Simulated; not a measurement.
Results of a calculation; reference values are marked as such.
Species: Ac. Configuration: [Rn] 6d1 7s2. Level of theory: scalar-relativistic Kohn-Sham, PBE, spin-polarised, spherical densities, point nucleus; open shells are filled with parallel spins first (spin-orbit coupling, left out, can overturn this in heavy ions); hard spherical wall at 2.5 bohr (a radial shooting solver on a logarithmic mesh with Libxc functionals).

Normalised radial functions P(r) = r R(r), r in bohr:

r	6s down	6p up	6d up
0.001433	0.0785	0.0043	0.0000
0.002138	0.0980	0.0081	0.0001
0.00319	0.1170	0.0152	0.0003
0.004759	0.1297	0.0283	0.0009
0.0071	0.1254	0.0510	0.0026
0.01059	0.0891	0.0876	0.0074
0.0158	0.0081	0.1384	0.0197
0.02357	-0.1077	0.1892	0.0495
0.03516	-0.1941	0.1957	0.1118
0.05246	-0.1335	0.0882	0.2143
0.07826	0.1134	-0.1403	0.3119
0.1168	0.2777	-0.2797	0.2588
0.1742	-0.0207	-0.0199	-0.0771
0.2598	-0.3899	0.3802	-0.4370
0.3876	0.0389	0.1078	-0.2075
0.5783	0.5788	-0.5508	0.5172
0.8627	-0.0649	-0.2549	0.6031
1.287	-0.9760	0.7841	-0.4156
1.92	-0.7572	0.9055	-1.0236

6s down: eigenvalue 2.914 eV, 5 radial nodes at r = 0.0163, 0.0666, 0.171, 0.380, 0.842 bohr, <r> = 1.45 bohr, 90 % of the charge inside 1.95 bohr. 6p up: eigenvalue 29.085 eV, 4 radial nodes at r = 0.0622, 0.177, 0.412, 0.955 bohr, <r> = 1.54 bohr, 90 % of the charge inside 2.03 bohr. 6d up: eigenvalue 68.369 eV, 3 radial nodes at r = 0.162, 0.437, 1.12 bohr, <r> = 1.56 bohr, 90 % of the charge inside 2.10 bohr.

Time and hardware: the calculation behind this took 0.39 s of wall time on one thread (processor not recorded).
